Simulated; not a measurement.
PBE against PBE0 for Al(Me)(OSiH3) (SMILES [CH3][Al][O][SiH3]), multiplicity 2. Each level is taken at its own relaxed geometries (where no basis is named, def2-TZVP; DFT functionals carry a dispersion term only where D3 is named).

The structure compared is the lowest at PBE0 among those that both levels reach and that pass the checks made (modes over 15 cm⁻¹, clear bonding, no singlet with degenerate open orbitals and, where defined, T1 under 0.022 for singlets or 0.03 for open shells and <S²> within 0.1 of the pure value). Its geometry at PBE0:

```xyz
10

Al    -0.0011    -0.2552     1.3284
C     -1.4128     1.0817     1.6307
H     -1.7033     1.1636     2.6788
H     -2.2938     0.8125     1.0392
H     -1.0612     2.0587     1.2837
O      0.5225    -0.4660    -0.2717
Si     1.3028    -0.9784    -1.6021
H      0.3316    -1.5452    -2.5761
H      2.3012    -2.0303    -1.2652
H      2.0141     0.1586    -2.2457
```
Charge 0, spin multiplicity 2.

```tsv
quantity	PBE	PBE0	PBE − PBE0
[AlH2][CH]O[SiH3] (C1) above [CH3][Al][O][SiH3] (Cs) (kcal/mol)	68.4	69.8	-1.4
mean C–Al bond (Å)	1.983	1.968	+0.015
mean C–H bond (Å)	1.100	1.093	+0.007
mean O–Al bond (Å)	1.716	1.697	+0.019
mean O–Si bond (Å)	1.644	1.625	+0.019
mean Si–H bond (Å)	1.497	1.488	+0.009
highest mode (cm⁻¹)	3073	3150	-76
harmonic zero-point energy (kcal/mol)	39.16	40.39	-1.23
```

Energy differences are electronic, without zero-point terms. The ab initio and DFT runs are unrestricted. Only some starts were tried; other isomers or loose complexes may lie lower. Modes are matched by rank, not by symmetry. 

PBE0 is itself an approximate functional, so these are differences between two approximations. Differences are taken before rounding.
Like structures have the same bonds, angles within 12° and torsions within 30°; open shells and d-metal species must also agree within 0.045 Å and 12 % in the top mode, and such a diatomic may not be both longer by over 0.015 Å and stiffer by over 3 % at one level, to screen out the grossest mismatches of electronic state.
Bonds are judged by distance (1.2 times the sum of covalent radii, 1.32 for bridging hydrogen, 1.5 where pieces are held stiffly; atoms across a flat four-ring of two O, N, S or halogen bridges, and doubly bridged s-block atoms, are not joined).
